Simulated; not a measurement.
Reaction (substitution at a C–C bond): `CC(C)CCl` + `C=N[SiH2]N` → `C=N[SiH2]NC` + `CCCCl`

Program: an electronic-structure code. Geometries: PBE0-D4/def2-TZVP. ΔE: electronic, gas phase. CBS: MP2 limit from def2 TZ/QZ plus the TZ coupled-cluster correction, frozen cores. DFT in def2-TZVPP. B3LYP here is the variant with VWN-RPA as its local correlation; programs differ in this. Each species was taken in one conformer, which may not be the lowest.

```csv
level,ΔE (eV)
PBE-D4,0.41
ωB97M-V,0.46
B3LYP,0.38
HF/def2-TZVPP,0.38
MP2/def2-TZVPP,0.52
MP2/def2-QZVPP,0.52
HF/CBS(def2),0.38
MP2/CBS(def2),0.53
```

Task: What does CCSD(T)/CBS give? (An estimate is asked.)

Result: the program gave: +0.49 eV. The listed levels differ from it by -0.08, -0.03, -0.11, -0.11, 0.03, 0.03, -0.11, 0.04 eV.

Largest T1 diagnostic among the species: 0.012.

In def2-TZVPP, CCSD(T) changes the Hartree–Fock value by +0.10 eV (the triples alone add +0.01 eV) and MP2 changes it by +0.14 eV.

CCSD(T)/CBS has its own doubt, a few kJ/mol and more with outer-core shells, so smaller differences from it don't rank the levels.

Wall times of runs on species here (10 to 14 atoms): PBE0-D4/def2-TZVPP single point (4 runs), 2.3 to 4.6 s each; CCSD(T)/def2-TZVPP single point (4 runs), 62 s to 7.6 min each. They ran on 2 to 4 threads of various Arm Neoverse and Intel Xeon processors. The hosts were shared, so the times are rough. The program was a development build.
